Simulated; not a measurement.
Polarisability of the strontium ion Sr8+, [Ar] 3d10 4s2, at imaginary frequency. Calculated with a radial shooting solver on a logarithmic mesh with Libxc functionals: scalar-relativistic Kohn-Sham, LDA (Slater exchange, VWN5 correlation), spin-unpolarised, spherical densities, finite nucleus; Fermi nuclear charge, rms radius 4.224 fm. Response by self-consistent Sternheimer equations with the Hartree and adiabatic LDA kernel, the relativistic mass of each level held fixed and spin-orbit coupling left out.

| w (hartree) | alpha1(iw) (bohr^3) | alpha2(iw) (bohr^5) |
|---|---|---|
| 0.00266 | 1.670 | 1.371 |
| 0.0143 | 1.669 | 1.371 |
| 0.0360 | 1.668 | 1.371 |
| 0.0697 | 1.662 | 1.370 |
| 0.118 | 1.648 | 1.367 |
| 0.186 | 1.618 | 1.361 |
| 0.280 | 1.557 | 1.348 |
| 0.413 | 1.445 | 1.323 |
| 0.605 | 1.257 | 1.271 |
| 0.892 | 0.9900 | 1.172 |
| 1.35 | 0.6842 | 0.9923 |
| 2.12 | 0.4173 | 0.7145 |
| 3.59 | 0.2353 | 0.3971 |
| 6.94 | 0.1214 | 0.1587 |
| 17.5 | 0.04076 | 0.03887 |

Static values: alpha1 = 1.670 bohr^3 (0.2474 angstrom^3; uncoupled 2.661), alpha2 = 1.371 bohr^5, alpha3 = 2.082 bohr^7. C6 = 2.487, C8 = 13.63, triple-dipole C9 = 2.875 atomic units. One-pole (London) frequency 4 C6 / (3 alpha1^2) = 1.190 hartree, against 5.557 for minus the highest occupied eigenvalue.

Timing: the run behind this took 0.73 s of wall time on one thread (processor not recorded).
